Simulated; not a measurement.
`[CH3][AlH][CH2]F` + CH₄ → `C[CH2][AlH][CH3]` + H–F  (formal exchange of groups at a C–F bond)

Computed with an electronic-structure code on PBE0-D4/def2-TZVP structures; ΔE is electronic, products minus reactants. CBS: MP2 limit from def2 TZ/QZ plus the TZ coupled-cluster correction, frozen cores. This one scheme is used for every species. DFT in def2-TZVPP. B3LYP here is the variant with VWN-RPA as its local correlation; programs differ in this. HSE06 is defined as in plane-wave codes. Each species was taken in one conformer, which may not be the lowest.

`[CH3][AlH][CH2]F`:

Cartesian coordinates in Å:
```
C 0.267 -0.800 -1.512
Al 0.416 0.602 -0.163
C -0.534 0.368 1.564
F -0.342 1.447 2.434
H 1.256 -1.190 -1.776
H -0.352 -1.645 -1.198
H -0.160 -0.401 -2.439
H 1.272 1.914 -0.416
H -0.207 -0.541 2.087
H -1.616 0.248 1.419
```

CH₄:

Z-matrix (Å, degrees):
```
C
H 1 1.090
H 1 1.090 2 109.5
H 1 1.090 2 109.5 3 -120.0
H 1 1.090 2 109.5 3 120.0
```

`C[CH2][AlH][CH3]`:

Z-matrix (Å, degrees):
```
C
C 1 1.528
H 1 1.094 2 111.7
H 1 1.094 2 111.7 3 119.3
H 1 1.094 2 112.4 3 -120.4
Al 2 1.962 1 116.9 3 -59.7
H 2 1.099 1 110.3 3 63.3
H 2 1.099 1 110.3 3 177.4
C 6 1.955 2 122.5 1 -0.1
H 6 1.596 2 118.5 1 179.9
H 9 1.096 6 110.7 2 -120.6
H 9 1.096 6 110.8 2 122.2
H 9 1.093 6 113.4 2 0.7
```

H–F:

Z-matrix (Å, degrees):
```
F
H 1 0.920
```

**Question.** Is it downhill or uphill in electronic energy at CCSD(T)/CBS, and by how much? (An estimate is asked.)

**Answer.** The calculation gave: Downhill: ΔE = -0.59 eV.

**Question.** What do these levels give: PBE-D4, B97M-V, PBE0-D4, B3LYP-D4, PBE, BLYP, B3LYP, HSE06, HF/def2-SVP, MP2/def2-SVP, HF/CBS(def2), CCSD/CBS(def2)? (Best estimate.)

**Answer.** The program gave: PBE-D4 -0.46, B97M-V -0.40, PBE0-D4 -0.53, B3LYP-D4 -0.41, PBE -0.41, BLYP -0.26, B3LYP -0.33, HSE06 -0.49, HF/def2-SVP -0.31, MP2/def2-SVP -0.59, HF/CBS(def2) -0.34, CCSD/CBS(def2) -0.58 eV.

Largest T1 diagnostic among the species: 0.010.

From r2SCAN to r2SCAN0 (25 % exact exchange), in def2-TZVPP and without D4, ΔE moves by −0.07 eV. In def2-TZVPP, CCSD(T) changes the Hartree–Fock value by −0.23 eV (the triples alone add −0.02 eV) and MP2 changes it by −0.33 eV. Leaving LDA and LC-ωPBE aside and taking each functional with its dispersion term where it has one, the values, not all of them listed here, spread over 0.24 eV, from PBE-QIDH to BLYP-D4. LDA lies −0.11 eV from PBE without D4.

Wall times of runs on species here (2 to 13 atoms): BLYP-D4/def2-TZVPP single point (4 runs), 0.15 to 2.5 s each on 2 to 4 threads; PBE0-D4/def2-TZVPP single point (4 runs), 0.15 to 3.3 s each on 2 to 4 threads; B3LYP-D4/def2-TZVPP single point (4 runs), 0.25 to 5.5 s each on 2 to 4 threads; LC-wPBE/def2-TZVPP single point, 3.1 s on 2 threads; PBE0-D4/def2-TZVP relaxation (4 runs), 0.76 to 69 s each on 2 to 4 threads; PBE0-D4/def2-TZVP vibrational analysis (4 runs), 1.2 s to 2.3 min each on 2 to 4 threads. They ran on Arm Neoverse V2 or Intel Xeon at 2.8 GHz (where recorded). Some hosts were shared with other jobs. The program was a development build.
